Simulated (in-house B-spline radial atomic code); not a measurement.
Orbital energies and mean radii along the 91-electron series, configuration 1s2 2s2 2p6 3s2 3p6 3d10 4s2 4p6 4d10 4f14 5s2 5p6 5d10 5f5/2(5) 6s2 6p6. The effective charge is n√(-2ε), a non-relativistic measure. Computed with an all-electron radial atomic-structure program (B-spline basis): Dirac-Hartree-Fock, jj configuration that fills j = l - 1/2 first, finite nuclei.

```json
{"ion": "Np2+", "Z": "93", "energy of 5d5/2 (Eh)": "-4.4848", "mean radius of 5d5/2 (bohr)": "0.87789", "energy of 6s1/2 (Eh)": "-2.553", "mean radius of 6s1/2 (bohr)": "1.4825", "energy of 5d3/2 (Eh)": "-4.9978", "mean radius of 5d3/2 (bohr)": "0.85637", "effective charge of 5d5/2": "14.975"}
{"ion": "Pu3+", "Z": "94", "energy of 5d5/2 (Eh)": "?", "mean radius of 5d5/2 (bohr)": "?", "energy of 6s1/2 (Eh)": "?", "mean radius of 6s1/2 (bohr)": "?", "energy of 5d3/2 (Eh)": "?", "mean radius of 5d3/2 (bohr)": "?", "effective charge of 5d5/2": "?"}
{"ion": "Am4+", "Z": "95", "energy of 5d5/2 (Eh)": "-6.0532", "mean radius of 5d5/2 (bohr)": "0.83308", "energy of 6s1/2 (Eh)": "-3.7738", "mean radius of 6s1/2 (bohr)": "1.374", "energy of 5d3/2 (Eh)": "-6.6703", "mean radius of 5d3/2 (bohr)": "0.81112", "effective charge of 5d5/2": "17.397"}
{"ion": "Cm5+", "Z": "96", "energy of 5d5/2 (Eh)": "-6.9452", "mean radius of 5d5/2 (bohr)": "0.81186", "energy of 6s1/2 (Eh)": "-4.4699", "mean radius of 6s1/2 (bohr)": "1.3237", "energy of 5d3/2 (Eh)": "-7.6129", "mean radius of 5d3/2 (bohr)": "0.78978", "effective charge of 5d5/2": "18.635"}
{"ion": "Bk6+", "Z": "97", "energy of 5d5/2 (Eh)": "-7.8971", "mean radius of 5d5/2 (bohr)": "0.79155", "energy of 6s1/2 (Eh)": "-5.2145", "mean radius of 6s1/2 (bohr)": "1.2768", "energy of 5d3/2 (Eh)": "-8.6155", "mean radius of 5d3/2 (bohr)": "0.76941", "effective charge of 5d5/2": "19.871"}
{"ion": "Cf7+", "Z": "98", "energy of 5d5/2 (Eh)": "?", "mean radius of 5d5/2 (bohr)": "?", "energy of 6s1/2 (Eh)": "?", "mean radius of 6s1/2 (bohr)": "?", "energy of 5d3/2 (Eh)": "?", "mean radius of 5d3/2 (bohr)": "?", "effective charge of 5d5/2": "?"}
{"ion": "Es8+", "Z": "99", "energy of 5d5/2 (Eh)": "-9.9645", "mean radius of 5d5/2 (bohr)": "0.75366", "energy of 6s1/2 (Eh)": "-6.8401", "mean radius of 6s1/2 (bohr)": "1.1923", "energy of 5d3/2 (Eh)": "-10.787", "mean radius of 5d3/2 (bohr)": "0.73156", "effective charge of 5d5/2": "22.321"}
{"ion": "Fm9+", "Z": "100", "energy of 5d5/2 (Eh)": "-11.075", "mean radius of 5d5/2 (bohr)": "0.73601", "energy of 6s1/2 (Eh)": "-7.7185", "mean radius of 6s1/2 (bohr)": "1.1542", "energy of 5d3/2 (Eh)": "-11.952", "mean radius of 5d3/2 (bohr)": "0.71398", "effective charge of 5d5/2": "23.532"}
```

Fill in the row of Pu3+.

energy of 5d5/2 (Eh): -5.2281; mean radius of 5d5/2 (bohr): 0.85515; energy of 6s1/2 (Eh): -3.1312; mean radius of 6s1/2 (bohr): 1.4274; energy of 5d3/2 (Eh): -5.7942; mean radius of 5d3/2 (bohr): 0.83339; effective charge of 5d5/2: 16.168.

Fill in the row of Cf7+.

energy of 5d5/2 (Eh): -8.9044; mean radius of 5d5/2 (bohr): 0.77216; energy of 6s1/2 (Eh): -6.005; mean radius of 6s1/2 (bohr): 1.2331; energy of 5d3/2 (Eh): -9.6744; mean radius of 5d3/2 (bohr): 0.75002; effective charge of 5d5/2: 21.1.

How does the screening of 5d5/2 change?

Z less the effective charge goes from 78.03 at Z = 93 to 76.47 at Z = 100; as the effective charge is taken from the energy by the non-relativistic formula, relativistic binding enters this too.

Timing: 8 timed runs behind this took 1.2 to 2 s of wall time each (median 1.5 s), on one thread (processor not recorded).
